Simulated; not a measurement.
Results of a calculation; reference values are marked as such.
Lr11+, configuration [Rn] 5f6. Level of theory: non-relativistic Kohn-Sham, LDA (Slater exchange, Perdew-Wang correlation), spin-unpolarised, spherical densities, point nucleus; relativity is left out, which matters for an element this heavy (a radial shooting solver on a logarithmic mesh with Libxc functionals).

Radial electron density D(r) = 4 pi r^2 rho(r):

```
   r/bohr * D(r) (the largest magnitude, 196, reaches the edge; | marks zero)
 0.000489 |*
0.0005693 |*
0.0006627 |*
0.0007654 |*
 0.000891 | *
 0.001037 | *
 0.001208 |  *
 0.001406 |   *
 0.001637 |    *
  0.00189 |      *
   0.0022 |        *
 0.002562 |          *
 0.002982 |            *
 0.003472 |               *
 0.004042 |                   *
 0.004668 |                      *
 0.005434 |                          *
 0.006326 |                              *
 0.007364 |                                 *
 0.008573 |                                   *
 0.009981 |                                    *
  0.01153 |                                     *
  0.01342 |                                    *
  0.01562 |                                   *
  0.01819 |                                  *
  0.02117 |                                   *
  0.02445 |                                     *
  0.02846 |                                          *
  0.03314 |                                               *
  0.03858 |                                                    *
  0.04491 |                                                      *
  0.05228 |                                                     *
  0.06038 |                                                 *
  0.07029 |                                               *
  0.08183 |                                                *
  0.09526 |                                                   *
   0.1109 |                                                      *
   0.1291 |                                                   *
   0.1491 |                                             *
   0.1736 |                                      *
   0.2021 |                                      *
   0.2352 |                                         *
   0.2739 |                                         *
   0.3163 |                                  *
   0.3682 |                       *
   0.4286 |                *
    0.499 |              *
   0.5809 |               *
   0.6763 |             *
    0.781 |         *
   0.9093 |      *
    1.059 |    *
    1.232 |   *
    1.435 |  *
     1.67 |*
    1.929 |*
    2.245 *
    2.614 *
    3.043 *
    3.543 *
```

D(r) has 5 maxima, at r = 0.0111, 0.0453, 0.112, 0.255, 0.572 bohr, and minima at 0.0185, 0.0732, 0.190, 0.487 bohr, inside which lie 1.89, 11.38, 31.17, 62.30 electrons.

The calculation behind this took 0.13 s of wall time on one thread (processor not recorded).
